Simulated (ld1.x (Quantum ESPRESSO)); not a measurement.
Logarithmic derivatives: U, PAW

ld1.x (Quantum ESPRESSO) 7.5 input, shortened:

```
&input
   title='U', zed=92., rel=2, dft='PBE', iswitch=3,
   config='[Rn] 5f3 6d1 7s1.75 7p0.25', rel_dist='average'
 /
 &inputp
   pseudotype=3, lpaw=.true., tm=.true., lloc=-1, rcloc=2.35,
   nlcc=.false.,
   which_augfun='BESSEL', rmatch_augfun=0.70
 /
8
6S  1  0   2.00   0.00  2.35  2.70  0.0
7S  2  0   1.75   0.00  2.35  2.70  0.0
6P  2  1   6.00   0.00  2.55  2.80  0.0
7P  3  1   0.25   0.00  2.55  2.80  0.0
5D  3  2  10.00   0.00  1.20  1.35  0.0
6D  4  2   1.00   0.00  1.20  1.35  0.0
5F  4  3   3.00   0.00  0.95  1.25  0.0
5F  4  3   0.00   3.35  0.95  1.25  0.0
 &test
   configts(1)='5d10 5f3 6s2 6p6 6d1 7s1.75 7p0.25'
 /
```

Open shells are filled in proportion to 2j + 1 (rel_dist='average').

The phase is arctan(r·u′/u) with u = r·R(r), unwrapped; energies in Ry, scanned from -9 to 5 Ry. A pole is an energy at which the radial function vanishes at the test radius. The pseudo phase is shifted by a multiple of π to meet the all-electron one at the reference energy, and phase errors are pseudo minus all-electron; the curves can meet again beyond the range given. Levels narrower than the energy grid can be missing from the lists of poles.

| channel | radius (bohr) | reference energy (Ry) | poles, all-electron | poles, pseudo | unbroken range about the reference energy with phases within 0.05 rad | phase error 1 Ry above the reference energy (rad) |
| --- | --- | --- | --- | --- | --- | --- |
| s | 3.03 | -0.33 | -3.46, 2.49 | -3.46, 2.52 | the whole range | +0.001 |
| p1/2 | 3.03 | -0.13 | -2.08, 3.58 | -5.84, -2.08, 3.42 | above -5.6 | -0.030 |
| p3/2 | 3.03 | -0.09 | -1.28, 4.54 | -1.28, 4.77 | the whole range | +0.003 |
| d3/2 | 3.03 | -0.21 | 0.78 | 0.78 | below 3.0 | +0.001 |
| d5/2 | 3.03 | -0.18 | 0.92 | 0.92 | below 3.2 | +0.000 |
| f5/2 | 3.03 | -0.30 | -0.18, 3.89 | -0.18, 3.89 | the whole range | +0.000 |
| f7/2 | 3.03 | -0.24 | -0.11, 3.96 | -0.11, 3.96 | the whole range | +0.000 |

The ghost test of this file was not conclusive.

Phases in the d3/2 channel:

```
E (Ry)  all-electron  pseudo
 -9.00         1.459   1.459
 -8.52         1.455   1.455
 -8.04         1.452   1.452
 -7.56         1.449   1.449
 -7.08         1.444   1.444
 -6.60         1.439   1.439
 -6.12         1.433   1.433
 -5.64         1.427   1.427
 -5.16         1.420   1.420
 -4.68         1.411   1.411
 -4.20         1.401   1.401
 -3.72         1.389   1.389
 -3.24         1.373   1.373
 -2.76         1.353   1.353
 -2.28         1.324   1.325
 -1.80         1.280   1.280
 -1.32         1.200   1.200
 -0.84         0.998   0.998
 -0.36        -0.017  -0.017
  0.12        -1.274  -1.273
  0.60        -1.525  -1.525
  1.08        -1.632  -1.631
  1.56        -1.711  -1.710
  2.04        -1.799  -1.795
  2.52        -1.939  -1.929
  3.00        -2.287  -2.249
  3.48        -3.423  -3.302
  3.96        -4.226  -4.182
  4.44        -4.459  -4.438
  4.92        -4.561  -4.547
```

Cost: the run behind this took 5 s (wall time) on one thread (processor not recorded).
